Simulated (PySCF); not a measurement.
Run record: geometry optimisation, Au(CO)Cl (`[O+]#[C-]->[Au][Cl]`).

Method: PBE0-D3(BJ)/def2-SVP geometry optimisation, gas phase, def2 core potentials past Kr (PySCF 2.14.0). Start geometry: GFN2-xTB. The input is one job of a driver script: a line of settings, then coordinates in Å.

Input:
```
{"job": {"xc": "PBE0", "basis": "def2-SVP", "d3": "d3bj", "grid": 1, "maxiter": 40, "kind": "geom"}, "charge": 0, "multiplicity": 1}
Au    -0.013510     0.013840    -0.658070
C     -0.002060     0.006740     1.178730
O      0.028140    -0.022550     2.309040
Cl    -0.012570     0.001970    -2.829700
```

Output:
```
step   0  E = -708.81187832  max force = 0.033106
step   1  E = -708.81596439  max force = 0.005677
step   2  E = -708.81601289  max force = 0.000565
step   3  E = -708.81601917  max force = 0.000387
optimisation converged
```

Energies in Eh; «max force» is the largest Cartesian gradient component in Eh/bohr.

Q: Give the first gradient maximum in eV/Å.

A: With 1 Eh/bohr = 51.422 eV/Å, 1.702 eV/Å.

Summary of the converged run: final energy -708.81602 Eh after 3 steps; dipole 4.02 D.

Q: Where do the atoms end?

A: 0.059 Å rms from the input after alignment:
```
atom  x, y, z in Å
Au1   -0.0101    0.0085   -0.6694
C2     0.0041    0.0007    1.2299
O3     0.0219   -0.0147    2.3611
Cl4   -0.0159    0.0055   -2.9216
```

Q: How long does this job take on one thread of an x86-64 server, shared host?

A: About 12 s.
Labels such as C1 count atoms from 1, the log's own numbers from 0.

The PBE0-D3(BJ)/def2-SVP geometry optimisation behind this (4 atoms in its input) took 12 s (wall time) on one thread (processor not recorded).
